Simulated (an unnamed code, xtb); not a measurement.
Species: SbCl, charge 0, multiplicity 3. 
Coordinates optimised at B3LYP-D3(BJ)/def2-TZVP (unnamed code):
SMILES: [Sb][Cl]
```xyz
2

Sb     0.0000     0.0000    -0.5910
Cl     0.0000     0.0000     1.7731
```
Charge 0, spin multiplicity 3.

Harmonic wavenumbers from GFN2-xTB (xtb, at its own minimum), cm⁻¹: 311.

Q: Give the harmonic wavenumbers at B3LYP-D3(BJ)/def2-TZVP (unnamed code, finite differences of forces, unscaled).

A: 357 cm⁻¹. Zero-point energy 0.5 kcal/mol.

Q: From these and the geometry, give the ideal-gas thermochemistry at 298.15 K and 1 atm (rigid rotor, harmonic oscillator).

A: Point group C∞v, rotational symmetry number 1. Rotational constants 3.293, 3.293 GHz. S(trans) 41.07, S(rot) 16.98, S(vib) 1.14, S(elec, spin only) 2.18, S 61.4 cal/(mol K). H(298) - H(0) 2.30 kcal/mol; G - E(el) -15.5 kcal/mol.
